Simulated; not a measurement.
The numbers below are computed, except where a source is named.
All-electron atom: Md2+ in [Hg] 5f13 6p5.5 7s0.5 (fractional occupations, a model configuration). Level of theory: Dirac Kohn-Sham, XLYP, spin-unpolarised, spherical densities, point nucleus; open shells fill j = l - 1/2 first (a radial shooting solver on a logarithmic mesh with Libxc functionals).

Unscreened Slater integrals over Kohn-Sham orbitals (cm^-1). Large and small components are both included. Empty in this configuration: 6d3/2.

\begin{tabular}{lr}
integral & value \\ \hline
F0(7s1/2,7s1/2) & 62711 \\
F0(7s1/2,5f7/2) & 78910 \\
G3(7s1/2,5f7/2) & 4823.9 \\
F0(7s1/2,5f5/2) & 79166 \\
G3(7s1/2,5f5/2) & 4467.6 \\
F0(7s1/2,6p3/2) & 75471 \\
G1(7s1/2,6p3/2) & 11011 \\
F0(7s1/2,6d3/2) & 68501 \\
G2(7s1/2,6d3/2) & 27314 \\
F0(5f7/2,5f7/2) & 183900 \\
F2(5f7/2,5f7/2) & 89897 \\
F4(5f7/2,5f7/2) & 58356 \\
F6(5f7/2,5f7/2) & 42744 \\
F0(5f7/2,5f5/2) & 187120 \\
F2(5f7/2,5f5/2) & 91622 \\
F4(5f7/2,5f5/2) & 59539 \\
G2(5f7/2,5f5/2) & 91455 \\
G4(5f7/2,5f5/2) & 59453 \\
G6(5f7/2,5f5/2) & 43577 \\
F0(5f7/2,6p3/2) & 138200 \\
F2(5f7/2,6p3/2) & 57813 \\
G2(5f7/2,6p3/2) & 36033 \\
G4(5f7/2,6p3/2) & 26606 \\
F0(5f7/2,6d3/2) & 99036 \\
F2(5f7/2,6d3/2) & 30063 \\
G3(5f7/2,6d3/2) & 12698 \\
G5(5f7/2,6d3/2) & 9443.5 \\
F0(5f5/2,5f5/2) & 190480 \\
F2(5f5/2,5f5/2) & 93526 \\
F4(5f5/2,5f5/2) & 60868 \\
F0(5f5/2,6p3/2) & 139450 \\
F2(5f5/2,6p3/2) & 57121 \\
G2(5f5/2,6p3/2) & 34112 \\
G4(5f5/2,6p3/2) & 25418 \\
F0(5f5/2,6d3/2) & 99497 \\
F2(5f5/2,6d3/2) & 29153 \\
G1(5f5/2,6d3/2) & 15737 \\
G3(5f5/2,6d3/2) & 11663 \\
F0(6p3/2,6p3/2) & 120180 \\
F2(6p3/2,6p3/2) & 65482 \\
F0(6p3/2,6d3/2) & 92799 \\
F2(6p3/2,6d3/2) & 43928 \\
G1(6p3/2,6d3/2) & 50074 \\
G3(6p3/2,6d3/2) & 30913 \\
F0(6d3/2,6d3/2) & 78963 \\
F2(6d3/2,6d3/2) & 41245 \\
\end{tabular}

The run behind this needed 0.35 s of wall time on one thread of Arm Neoverse N1. The host was shared with other jobs, which can slow a run.
